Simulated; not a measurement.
Reactions of CH4FNSi (`FC=N[SiH3]`).

Computed with an electronic-structure code on PBE0-D4/def2-TZVP structures; ΔE is electronic, products minus reactants. CCSD(T)/CBS is the MP2 limit (def2-TZVPP, def2-QZVPP) plus CCSD(T) − MP2 in def2-TZVPP, frozen cores. This one scheme is used for every species, atoms too. Double bonds are as drawn, so ΔE can hold a change between cis and trans. No spin–orbit coupling; open shells (•) take unrestricted orbitals. Spin–orbit coupling would lower the free atoms: a little for C, F, Si. For Ge, Se outer-core shells are correlated without core-valence functions, so the limit isn't a true one: a few kJ/mol of doubt a bond, and 10 to 20 or more in all where bonds break to atoms. Scalar relativity is left out up to krypton. One conformer a species, not always the lowest.

(1) Order these by ΔE at CCSD(T)/CBS, lowest first. (An estimate is asked.)
A. `F/C=N/[SiH3]` + NH₃ → `N/C=N/[SiH3]` + H–F
B. `F/C=N/[SiH3]` → C• + F• + 4 H• + N• + Si•
C. `F/C=N/[SiH3]` + `[OH][GeH2][F]` → `[F][GeH2][O][SiH3]` + `N=CF`
D. `F/C=N/[SiH3]` + `OC#C[SeH]` → `O[SiH2]/N=C/F` + `C#C[SeH]`
E. `F/C=N/[SiH3]` → `F[SiH]1CN1`
F. `F/C=N/[SiH3]` + `CNC(C)N` → `CC(N)N[SiH3]` + `C/N=C\F`
G. `F/C=N/[SiH3]` → `C=N[SiH2]F`
H. `F/C=N/[SiH3]` + `F[SiH](F)S` → `F[SiH](F)S[SiH3]` + `N=CF`

Largest T1 diagnostic: 0.014, for `N/C=N/[SiH3]`.

Results:

(1) D (-205.8 kJ/mol), G (-170.0 kJ/mol), E (-107.2 kJ/mol), C (-52.8 kJ/mol), A (-38.7 kJ/mol), H (-16.3 kJ/mol), F (-7.8 kJ/mol), B (+2842.3 kJ/mol).

Wall times of runs on species here (2 to 15 atoms): PBE0-D4/def2-TZVPP single point (17 runs), 0.15 to 4 s each; MP2/def2-QZVPP single point (13 runs), 6.5 to 49 s each; PBE0-D4/def2-TZVP relaxation (17 runs), 0.76 to 87 s each; PBE0-D4/def2-TZVP vibrational analysis (15 runs), 1.2 s to 4.3 min each. They ran on 2 to 4 threads of various AMD EPYC, Arm Neoverse and Intel Xeon processors (where recorded). Some hosts were shared, so the times are rough. The program was a development build.
